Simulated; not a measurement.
Results of a calculation; reference values are marked as such.
Species: the polonium ion Po3+. Configuration: [Xe] 4f14 5d10 6p1 7s2 (not the ground configuration).

Code: a radial shooting solver on a logarithmic mesh with Libxc functionals. Model: Dirac Kohn-Sham, PBE, spin-unpolarised, spherical densities, finite nucleus; open shells fill j = l - 1/2 first; Fermi nuclear charge, rms radius 5.5628 fm.

Energy parts (hartree):
part                       energy
total                 -22236.4430
kinetic                26091.7018
electron-nucleus      -56328.2399
Hartree                 8405.7831
exchange-correlation    -405.6879

Orbitals (lengths in bohr, moments of r in powers of bohr; <r^-3> diverges for s and p1/2; r(max) is where P^2 peaks):
orbital,occ.,eigenvalue (hartree),<r^-3>,<1/r>,<r>,r(max)
1s1/2,2,-3420.473,-,105.1,0.01554,0.009480
2s1/2,2,-618.0308,-,26.11,0.06468,0.05549
2p1/2,2,-594.4358,-,26.08,0.05291,0.04041
2p3/2,4,-504.1743,25480,20.52,0.06208,0.04836
3s1/2,2,-151.0995,-,9.569,0.1681,0.1562
3p1/2,2,-140.3530,-,9.483,0.1587,0.1453
3p3/2,4,-120.0742,6077,8.026,0.1754,0.1612
3d3/2,4,-102.4088,1070,7.927,0.1521,0.1250
3d5/2,6,-98.12595,863.6,7.608,0.1571,0.1293
4s1/2,2,-36.27164,-,4.074,0.3700,0.3501
4p1/2,2,-31.56331,-,3.965,0.3704,0.3472
4p3/2,4,-26.53199,1516,3.462,0.4052,0.3793
4d3/2,4,-18.85930,244.1,3.269,0.4078,0.3696
4d5/2,6,-17.92019,192.3,3.158,0.4189,0.3793
4f5/2,6,-7.94234,43.55,2.837,0.4259,0.3325
4f7/2,8,-7.72253,41.17,2.794,0.4319,0.3369
5s1/2,2,-7.75867,-,1.719,0.8097,0.7542
5p1/2,2,-6.09782,-,1.601,0.8581,0.7868
5p3/2,4,-5.09717,298.2,1.418,0.9437,0.8618
5d3/2,4,-2.73437,34.90,1.164,1.127,0.9782
5d5/2,6,-2.60287,27.03,1.124,1.162,1.006
6s1/2,0,-1.87825,-,0.7031,1.857,1.700
6p1/2,1,-1.44418,-,0.6166,2.100,1.891
6p3/2,0,-1.28572,47.41,0.5553,2.306,2.079
6d3/2,0,-0.77245,4.259,0.4036,3.129,2.858
6d5/2,0,-0.75626,3.382,0.3948,3.196,2.931
7s1/2,2,-0.75569,-,0.3372,3.811,3.694

The highest occupied level is 7s1/2 at -20.563 eV. The configuration is held as typed, so some empty levels lie below it. Summed over all electrons, <r^2> = 66.23 bohr^2, which gives a Langevin (diamagnetic) susceptibility term of -52.5 x 10^-6 cm^3/mol.

Time and hardware: the run behind this took 0.2 s on one thread (processor not recorded).
